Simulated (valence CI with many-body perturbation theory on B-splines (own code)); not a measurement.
**Mc⁸³⁺ in three bases**

Computed by valence CI with perturbative core correlation (CI+MBPT): four valence electrons over a frozen Dirac-Fock core [Ar] 3d10, radial functions for each j: 9 s, 9 p, 8 d, 6 f, 3 g, 1 h, with the one-electron correlation potential Σ1 (screened to all orders), the two-electron term Σ2, the three-electron term Σ3, Breit, model QED; selected single and double excitations, second order for the rest, scaled by the run's own slope (own B-spline code, finite nucleus).

No measured spectrum was set against this ion. As an estimate, large intervals hold to a few tenths of a per cent, small ones and those within an open d or f shell to about a per cent. The start configuration was taken from a lighter ion of the sequence.

The reference run has the lowest level (4s^2 4p1/2^2) J=0 and an ionisation energy of 8305.22 eV. Its largest variational space holds 20000 state functions.

Levels are named by their leading jj configuration (3d3/2^4 stands for four electrons in 3d with j = 3/2), which in mixed levels can hold well under half, so a name can repeat and another be missing.

Changed runs:
A. basis 6 s, 6 p, 5 d, 3 f, 1 g
B. basis 5 s, 5 p, 4 d, 2 f

Excitation energies of the reference run in cm⁻¹, and shifts in cm⁻¹:

```csv
Level,Reference,A,B
(4s^2 4p1/2 4p3/2) J=1,8988950,-187,-736
(4s^2 4p1/2 4p3/2) J=2,9044480,-63,-278
(4s 4p1/2^2 4p3/2) J=2,10744000,-176,-657
(4s 4p1/2^2 4p3/2) J=1,10944900,-72,-145
(4s^2 4p1/2 4d3/2) J=2,11462700,-113,-58
(4s^2 4p1/2 4d3/2) J=1,11756600,+190,+1343
(4s^2 4p1/2 4d5/2) J=2,13182000,-96,+147
(4s^2 4p1/2 4d5/2) J=3,13204100,+42,+716
(4s 4p1/2^2 4d3/2) J=1,13237300,-168,-37
(4s 4p1/2^2 4d3/2) J=2,13302000,-28,+502
(4s 4p1/2^2 4d5/2) J=3,14919100,-160,-6.2
(4s 4p1/2^2 4d5/2) J=2,15039100,+89,+1021
Ionisation energy (eV),8305.22,-0.06,-0.21
```

Run times: 3 timed runs behind this took 19 to 38 s of wall time each, on one thread of Arm Neoverse V2. The hosts were shared with other jobs, which can slow a run.
